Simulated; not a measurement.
Values are calculated unless marked as measured or tabulated.
The actinium ion Ac0.25+, 88.75 electrons, occupied as [Rn] 7s2 6d(up 0.5, down 0.25) (fractional occupations, a model configuration).

Level of theory: scalar-relativistic Kohn-Sham, BLYP, spin-polarised, spherical densities, finite nucleus; Fermi nuclear charge, rms radius 5.6697 fm (a radial shooting solver on a logarithmic mesh with Libxc functionals).

Energy parts (hartree):
total: -25692.6479
kinetic: 29792.9080
electron-nucleus: -64669.1774
Hartree: 9629.3773
exchange-correlation: -445.7557

Orbitals (lengths in bohr, moments of r in powers of bohr; <r^-3> diverges for s and p1/2; r(max) is where P^2 peaks):
orbital	occ.	eigenvalue (hartree)	r(max)	<r^2>	<r^-3>	<r>
1s up	1	-3932.181	0.008618	0.0002873	-	0.01433
1s down	1	-3932.181	0.008618	0.0002873	-	0.01433
2s up	1	-726.0523	0.05080	0.004311	-	0.06021
2s down	1	-726.0522	0.05080	0.004311	-	0.06021
2p up	3	-610.1204	0.04302	0.003790	41310	0.05562
2p down	3	-610.1203	0.04302	0.003790	41310	0.05562
3s up	1	-181.0946	0.1435	0.02761	-	0.1553
3s down	1	-181.0946	0.1435	0.02761	-	0.1553
3p up	3	-148.6097	0.1455	0.02926	9891	0.1588
3p down	3	-148.6097	0.1455	0.02926	9891	0.1588
3d up	5	-118.8801	0.1187	0.02431	1131	0.1442
3d down	5	-118.8801	0.1187	0.02431	1131	0.1442
4s up	1	-45.02058	0.3204	0.1287	-	0.3378
4s down	1	-45.02050	0.3204	0.1287	-	0.3378
4p up	3	-34.38990	0.3408	0.1492	2551	0.3625
4p down	3	-34.38982	0.3408	0.1492	2551	0.3625
4d up	5	-23.17141	0.3445	0.1639	263.8	0.3774
4d down	5	-23.17132	0.3445	0.1639	263.8	0.3774
4f up	7	-11.10093	0.3019	0.1688	57.69	0.3788
4f down	7	-11.10083	0.3019	0.1688	57.69	0.3788
5s up	1	-9.69451	0.6739	0.5700	-	0.7142
5s down	1	-9.69420	0.6739	0.5700	-	0.7142
5p up	3	-6.48385	0.7484	0.7267	571.9	0.8046
5p down	3	-6.48355	0.7484	0.7267	571.9	0.8046
5d up	5	-2.99282	0.8570	1.050	46.56	0.9610
5d down	5	-2.99255	0.8570	1.050	46.56	0.9610
6s up	1	-1.54156	1.461	2.857	-	1.599
6s down	1	-1.54023	1.461	2.854	-	1.598
6p up	3	-0.78993	1.748	4.389	88.87	1.974
6p down	3	-0.78745	1.747	4.382	89.13	1.973
6d up	0.5	-0.12775	2.636	13.83	3.064	3.422
6d down	0.25	-0.12450	2.636	13.99	3.047	3.438
7s up	1	-0.18564	3.678	20.09	-	4.224
7s down	1	-0.18301	3.686	20.26	-	4.241

The highest occupied level is 6d down at -3.388 eV. The electron density at the nucleus is 5.312e+06 e/bohr^3 (large components only). The density falls to 0.001 e/bohr^3 at r = 5.43 bohr. The spin density at the nucleus is -0.071 e/bohr^3 (1s 0.003, 2s -0.050, 3s -0.001, 4s 0.042, 5s -0.023, 6s -1.470, 7s 1.428). Summed over all electrons, <r^2> = 104.4 bohr^2, which gives a Langevin (diamagnetic) susceptibility term of -82.7 x 10^-6 cm^3/mol. Spin moment in Bohr magnetons: 0.25.

Cost: the run behind this took 0.35 s (wall time) on one thread (processor not recorded).
